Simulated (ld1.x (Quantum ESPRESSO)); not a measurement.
**PBE RRKJ dataset for N (Z = 7), scalar-relativistic all-electron reference.**

- Element: N (Z = 7)
- Generator: ld1.x (Quantum ESPRESSO) 7.5
- Type: norm-conserving RRKJ (Kleinman–Bylander form)
- Functional: PBE
- Relativity: scalar-relativistic
- Frozen core: [He]
- Valence charge: 5
- Reference configuration: 2s1.5 2p3.5
- Partial waves: 2s (bound): rc 0.85 bohr; 2p (bound): rc 2.50 bohr; 3d channel at 0.25 Ry: rc 2.05 bohr
- Local potential: the d channel
- Core correction: a·sin(br)/r model core inside 0.70 bohr
- rho0: 0.01

All-electron outer shells of the reference configuration (PBE, scalar-relativistic, ld1.x):

```csv
shell,level (eV),outermost node (bohr),outermost maximum (bohr)
1s,-385.14,–,0.15
2s,-18.81,0.32,1.02
2p,-7.30,–,0.97
```

Results:

* Cutoffs needed: 80 Ry and 140 Ry (the cutoffs (Ry, on a coarse ladder) from which the occupation-weighted sum of valence levels, in a spherical-Bessel basis at the reference potential, stays within 10 and 1 mRy of its value at 400 Ry)
* Ghost test: no extra level below or beside the all-electron valence levels (s, p, d, f tested) (spherical-Bessel basis up to 400 Ry, 20 bohr box)
* Largest excitation error: +8067 meV (all-electron minus pseudo) for 2s1 2p0, out of 7 test configurations

Generation and tests took about 2.1 s on one core of a shared server CPU.
